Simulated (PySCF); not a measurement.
# A single-point calculation

[Ra(H2O)3]2+ (singlet). PySCF 2.14.0, RKS PBE0, Ra CRENBL with ECP78, O def2-TZVP, H def2-TZVP; non-relativistic Hamiltonian with scalar-relativistic core potentials where named; density fitting; no spin-orbit coupling. Purpose: basis and core treatment small-core/TZVP.

```python
mol = gto.M(atom='''
Ra     0.00000     0.00000     0.00000
O      2.73815    -0.00002    -0.00000
H      3.34183     0.62221     0.43716
H      3.34182    -0.62226    -0.43716
O     -1.36906     2.37132     0.00000
H     -2.20976     2.58301     0.43716
H     -1.13201     3.20523    -0.43716
O     -1.36910    -2.37130     0.00000
H     -1.13207    -3.20521     0.43716
H     -2.20981    -2.58297    -0.43716''',
    basis={'Ra': 'CRENBL', 'O': 'def2-TZVP', 'H': 'def2-TZVP'},
    ecp={'Ra': 'CRENBL'},
    charge=2, spin=0)
mf = dft.RKS(mol, xc='PBE0')
mf.grids.atom_grid = (75, 302)
mf = mf.density_fit()  # fitting sets: Ra AutoAux, O def2-universal-JKFIT, H def2-universal-JKFIT
mf.conv_tol = 1e-08; mf.max_cycle = 55
mf.kernel(dm0)  # dm0: free metal ions and neutral atoms
mf.nuc_grad_method().kernel()
```

Run from Python with OMP_NUM_THREADS=2; the lines above give its settings. Where DIIS fails, smearing, a level shift and second-order steps follow.
It took 11 s on 2 threads of Arm Neoverse V1, with other jobs on the host.

Question: Where do the frontier levels lie, over both spins?

Answer: HOMO -18.16 eV, LUMO -9.06 eV. 

Question: What does the SCF print?

Answer: 
```
init E= -252.444310071341
cycle= 1 E= -252.511190731001  delta_E= -0.0669  |g|= 1.29  |ddm|= 1.86
cycle= 2 E= -252.203629917505  delta_E= 0.308  |g|= 1.85  |ddm|= 1.55
cycle= 3 E= -252.806429797452  delta_E= -0.603  |g|= 0.0975  |ddm|= 1.05
cycle= 4 E= -252.808216909542  delta_E= -0.00179  |g|= 0.0104  |ddm|= 0.137
cycle= 5 E= -252.808234434564  delta_E= -1.75e-05  |g|= 0.00123  |ddm|= 0.011
cycle= 6 E= -252.808234720253  delta_E= -2.86e-07  |g|= 6.17e-05  |ddm|= 0.00158
cycle= 7 E= -252.808234721363  delta_E= -1.11e-09  |g|= 2.3e-05  |ddm|= 0.000363
Extra cycle  E= -252.80823472131  delta_E= 5.28e-11  |g|= 3.03e-05  |ddm|= 7.38e-05
converged SCF energy = -252.80823472131
```

Question: What are the Mulliken charges and spins?

Answer: 
```
atom  charge (e)  spin (e)
 Ra1       1.780     0.000
  O2      -0.744     0.000
  H3       0.409     0.000
  H4       0.409     0.000
  O5      -0.744     0.000
  H6       0.409     0.000
  H7       0.409     0.000
  O8      -0.744     0.000
  H9       0.409     0.000
 H10       0.409     0.000
```

Question: What forces act on the atoms (eV/Å)?

Answer: 
```
Ra   0.00  0.00  0.00
O    0.43  0.00  0.00
H   -0.15 -0.08 -0.06
H   -0.15  0.08  0.06
O   -0.22  0.38  0.00
H    0.15 -0.09 -0.06
H    0.00 -0.17  0.06
O   -0.22 -0.38  0.00
H    0.00  0.17 -0.06
H    0.15  0.09  0.06
```
Forces carry noise of the integration grid, about 0.01 to 0.03 eV/Å.

The geometry was relaxed with PBE0 (Ra CRENBL with ECP78, O def2-SVP, H def2-SVP).
